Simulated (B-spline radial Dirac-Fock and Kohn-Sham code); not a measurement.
**The free moscovium atom: differential elastic cross section for positrons at 183 eV**

These are calculated numbers from a radial finite-basis atomic code; the model is relativistic (Dirac) partial waves in the static field of the Dirac-Fock atom, without polarisation or absorption potentials. Below a few hundred eV the neglected polarisation potential matters, most of all at small angles.

The run's input, task.json:

```json
{"items": [{
  "Z": 115,
  "q": 0,
  "cfg": [[1, 0, 2], [2, 0, 2], [2, 1, 6], [3, 0, 2], [3, 1, 6], [3, 2, 10], [4, 0, 2], [4, 1, 6], [4, 2, 10], [4, 3, 14], [5, 0, 2], [5, 1, 6], [5, 2, 10], [5, 3, 14], [6, 0, 2], [6, 1, 6], [6, 2, 10], [7, 0, 2], [7, 1, 3]],
  "A": 290,
  "rrms": 6.1036,
  "do": "elastic",
  "energies": [[183.0, 1]],
  "theta": [0, 1, 2, 3, 5, 7, 10, 15, 20, 25, 30, 40, 50, 60, 70, 80, 90, 100, 110, 120, 130, 140, 150, 160, 170, 180]
}]}
```

Command: `python xray2_run.py task.json out`

```
θ (°)  dσ/dΩ (Å²/sr)
    0           33.4
    1           33.0
    2           32.0
    3           30.5
    5           26.2
    7           21.1
   10           13.9
   15           6.24
   20           2.87
   25           1.51
   30          0.928
   40          0.473
   50          0.288
   60          0.192
   70          0.137
   80          0.104
   90         0.0823
  100         0.0675
  110         0.0572
  120         0.0498
  130         0.0445
  140         0.0406
  150         0.0379
  160         0.0361
  170         0.0351
  180         0.0347
```

Question: What integrated cross sections go with this distribution?

Answer: The total elastic cross section is 6.24 Å², the first transport cross section 1.13 Å² and the second, weighted with (3/2) sin²θ, 1.90 Å². The mean deflection is ⟨1 − cos θ⟩ = 0.181, and 5.3 % of the collisions scatter beyond 90°.

Phase shifts modulo π (rad) for κ = −1 to −5: -0.740, 0.455, 1.318, -1.225, -0.822.
